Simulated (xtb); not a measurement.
C₁₂H₃₀O₆Sn₃, SMILES CCC[CH2][Sn]1([OH])[O][Sn]([OH])([CH2]CCC)[O][Sn]([OH])([CH2]CCC)[O]1. All values are semi-empirical tight-binding results from xtb (GFN2-xTB unless named), good for trends rather than for accurate numbers. Geometry optimised at GFN2-xTB. One conformer was computed; it need not be the lowest.

The geometry has at least one imaginary mode, so it is a saddle point at that level.

For metal compounds this method's bond lengths and energies can be far off.

Problem. Estimate the properties. (The exact figures need the calculation; the answer reports its results.)

Solution. 
The orbital gap is 3.60 eV.
